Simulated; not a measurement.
# Reading a saddle point

A first-order saddle point of CH₁₁BN₂, singlet, PBE0-D4/def2-TZVP, with one imaginary mode of 1179i cm⁻¹:

```xyz
15
angstrom
B -0.9859 0.2660 -0.4556
C 0.1211 -1.1359 -0.9360
H -1.6711 0.2084 -1.4536
H -1.6057 -0.0450 0.5445
H 0.7833 0.7955 1.1647
N -0.2077 1.5614 -0.2336
H 0.3312 -0.6412 0.3294
N 0.8978 -0.1818 1.4996
H -0.6783 -1.8191 -1.2159
H 0.5674 -0.6957 -1.8281
H 0.9093 -1.7824 -0.5166
H 0.1403 1.9719 -1.0911
H -0.8052 2.2596 0.1914
H 1.8656 -0.4147 1.6762
H 0.3381 -0.3472 2.3246
```

Computed with an electronic-structure code (basis: def2-TZVPP and def2-QZVPP); correlated methods freeze the cores. Extrapolation: Hartree–Fock as exp(−7.88 √X), correlation as X^−2.97.

(1) Which contacts change along the imaginary mode, and what lies on either side? (Judge from chemistry; the calculation decides.)

(2) Which side is lower, and how far does the saddle lie above each? (Judge from chemistry; the value comes from the calculation.)

The T1 diagnostic stays at or below 0.011. The end structure is not quite a true minimum (one mode of 36i cm⁻¹).

Results:

(1) Computed: The step is CH₅B ([BH2][CH3]) + NH₃ + NH₃ → BNH₄ ([BH2][NH2]) + CH₄ + NH₃, with the molecules in contact on both sides. Shortening one way: B1–N6, C2–H7, H5–N8; lengthening the same way: B1–C2, H5–N6, H7–N8.
| pair | one side (Å) | saddle (Å) | other side (Å) |
| --- | --- | --- | --- |
| B1–N6 | 1.63 | 1.53 | 1.38 |
| C2–H7 | 3.15 | 1.37 | 1.09 |
| H5–N8 | 1.94 | 1.04 | 1.01 |
| B1–C2 | 1.61 | 1.85 | 4.11 |
| H5–N6 | 1.03 | 1.88 | 3.51 |
| H7–N8 | 1.02 | 1.38 | 3.33 |

(2) By the calculation: The side with B1–N6, C2–H7, H5–N8 short is lower by 6.10 kcal/mol; the saddle lies 54.57 kcal/mol above it and 48.47 kcal/mol above the other (CCSD(T) at an estimated basis limit (MP2 extrapolated from triple and quadruple zeta, plus CCSD(T) − MP2 in triple zeta); electronic energies).

The step is the kind of exchange with an N–H group that builds nitride films in atomic layer and chemical vapour deposition.

Labels in which every atom is bracketed show which atoms are joined, not bond orders.

For scale, one of the runs: CCSD(T)/def2-TZVPP, 278 basis functions, launched by `dft run in.yaml --threads 8 --pin off --events-out ev --progress --plain --max-ram 19148MiB`. The run took 60 s on 8 CPU threads of an Intel Xeon Platinum 8488C (shared host), with 8.2 GiB of host memory at its peak.
